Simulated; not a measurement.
## Reading a saddle point

A first-order saddle point of GeH₆O₂, closed shell, PBE0-D4/def2-TZVP, with one imaginary mode of 1223i cm⁻¹:

```xyz
9
angstrom
Ge -0.1209 0.5845 0.9252
H 1.5448 -0.2270 0.5423
H 0.0946 0.1783 2.3979
H -1.6450 0.5485 0.6822
H 0.4230 1.9830 0.6092
H 1.1928 -0.5121 -0.4189
O 0.0824 -0.6065 -0.7204
O -0.5854 -0.5355 -1.9857
H -0.9862 -1.4132 -2.0317
```

Program: an electronic-structure code. Basis: def2-TZVPP and def2-QZVPP. Cores are frozen in the correlated methods. Filled d shells of the heavier atoms are correlated. The def2 sets are not built for correlating such inner shells, so the correlated values are less sure here. Extrapolation: Hartree–Fock as exp(−7.88 √X), correlation as X^−2.97.

Q: Which contacts change along the imaginary mode, and what lies on either side? (A judgement: the text doesn't fix the answer.)

A: Computed: The step is H₂O₂ ([OH][OH]) + GeH₄ → GeH₄O₂ ([OH][O][GeH3]) + H₂, with the molecules in contact on both sides. Shortening one way: Ge1–O7, H2–H6; lengthening the same way: Ge1–H2, H6–O7.
```tsv
pair	one side (Å)	saddle (Å)	other side (Å)
Ge1–O7	3.26	2.04	1.81
H2–H6	3.53	1.06	0.75
Ge1–H2	1.53	1.89	4.02
H6–O7	0.97	1.15	2.61
```

Q: Which side is lower, and how far does the saddle lie above each? (To be estimated.)

A: The calculation gives: The side with Ge1–H2, H6–O7 short is lower by 0.029 eV; the saddle lies 2.117 eV above it and 2.088 eV above the other (CCSD(T) at an estimated basis limit (MP2 extrapolated from triple and quadruple zeta, plus CCSD(T) − MP2 in triple zeta); electronic energies).

The T1 diagnostic stays at or below 0.016.

Labels in which every atom is bracketed show which atoms are joined, not bond orders.

For scale, one of the runs: CCSD(T)/def2-TZVPP, 194 basis functions, launched by `dft run in.yaml --threads 4 --pin off --events-out ev --progress --plain --max-ram 9574MiB`. Time: 61 s of wall clock on 4 CPU threads of an Arm Neoverse V1; the host was shared. Peak host memory: 2.3 GiB.
